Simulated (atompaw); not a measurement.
Building the PAW (atompaw) potential for Ir (PBE, scalar-relativistic).

Ir, PAW, made with atompaw 4.2.0.5 (PBE, scalar-relativistic). Core [Xe] 4f14, reference 5d7 6s2 6p0. Waves: 6s (bound): rc 2.20 bohr; 6s channel at -0.05 Ry: rc 2.75 bohr; 6p (bound, empty): rc 2.75 bohr; 6p channel at 0.7 Ry: rc 2.75 bohr; 5d (bound): rc 2.75 bohr; 5d channel at -0.1 Ry: rc 1.90 bohr; 5f channel at 0.3 Ry: rc 2.75 bohr; 5f channel at 2.9 Ry: rc 2.75 bohr. Local part: vpsmatchnc scheme with l = 4 at 0 Ry, radius 2.00 bohr. Core correction: smooth core density matched at 2.25 bohr. Augmentation charge: sinc compensation charge, radius 2.30 bohr; PAW radius 2.75 bohr; waves and projectors: custom rrkj gramschmidtortho.

All-electron outer shells of the reference configuration (PBE, scalar-relativistic, ld1.x):

```json
{"shell": "4f", "level (eV)": "-62.19", "outermost node (bohr)": "–", "outermost maximum (bohr)": "0.39"}
{"shell": "5p", "level (eV)": "-54.70", "outermost node (bohr)": "0.54", "outermost maximum (bohr)": "1.01"}
{"shell": "5d", "level (eV)": "-7.15", "outermost node (bohr)": "0.59", "outermost maximum (bohr)": "1.29"}
{"shell": "6s", "level (eV)": "-6.33", "outermost node (bohr)": "1.17", "outermost maximum (bohr)": "2.38"}
{"shell": "6p", "level (eV)": "-1.22", "outermost node (bohr)": "1.39", "outermost maximum (bohr)": "3.47"}
```

Task: Is a potential produced?

Result: No. atompaw 4.2.0.5 stopped with "atompaw: The overlap operator has at least one negative eigenvalue!": the overlap operator built from these waves and projectors is not positive definite.

Run time: the atompaw run behind this lasted 8.6 s of wall time on one thread (processor not recorded).
